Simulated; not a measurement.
Neutral zirconium, configuration [Kr] 4d2 5s1 5d1 (not the ground configuration). Method: Dirac Kohn-Sham, PBE, spin-unpolarised, spherical densities, finite nucleus; open shells fill j = l - 1/2 first; Fermi nuclear charge, rms radius 4.2694 fm; computed with a radial shooting solver on a logarithmic mesh with Libxc functionals.

Normalised radial functions P(r) = r R(r) (large component), r in bohr:

```
   r/bohr * 5s1/2, o 5d3/2 (the largest magnitude, 0.614, reaches the edge; | marks zero, & curves that meet)
 0.005385                             o *
  0.00637                             o *
 0.007475                             o *
 0.008772                             o *
  0.01029                             o  *
  0.01218                             o  *
  0.01429                             o  *
  0.01677                             o  *
  0.01968                             o  *
  0.02328                             o  *
  0.02732                             o  *
  0.03206                             o *
  0.03762                             o*
   0.0445                             &
  0.05222                            *o
  0.06129                           * o
  0.07192                          *  o
  0.08508                         *   |o
  0.09984                        *    |o
   0.1172                        *    |o
   0.1375                         *   |o
   0.1626                           * | o
   0.1909                             * o
    0.224                             | o*
   0.2628                             | o   *
   0.3109                             | o     *
   0.3649                             | o     *
   0.4282                             | o   *
   0.5025                             |o*
   0.5944                          *  o
   0.6975                    *       o|
   0.8186                 *        o  |
   0.9606                *        o   |
    1.136                   *    o    |
    1.333                        o*   |
    1.565                        o    |   *
    1.836                         o   |           *
    2.172                          o  |                   *
    2.549                            o|                        *
    2.992                             |o                         *
    3.511                             |  o                      *
    4.153                             |     o              *
    4.873                             |       o       *
    5.719                             |         &
    6.711                             |     *     o
    7.939                             |  *          o
    9.316                             |*             o
    10.93                             *             o
    12.83                             *           o
    15.18                             *        o
    17.81                             *     o
     20.9                             *  o
    24.53                             *o
    29.01                             *o
    34.05                             &
```

5s1/2: eigenvalue -7.096 eV, 4 radial nodes at r = 0.0471, 0.190, 0.535, 1.46 bohr, <r> = 3.48 bohr, 90 % of the charge inside 5.10 bohr. 5d3/2: eigenvalue -0.722 eV, 2 radial nodes at r = 0.573, 2.85 bohr, <r> = 10.5 bohr, 90 % of the charge inside 15.5 bohr.

Cost: the calculation behind this needed 0.13 s (wall time) on one thread (processor not recorded).
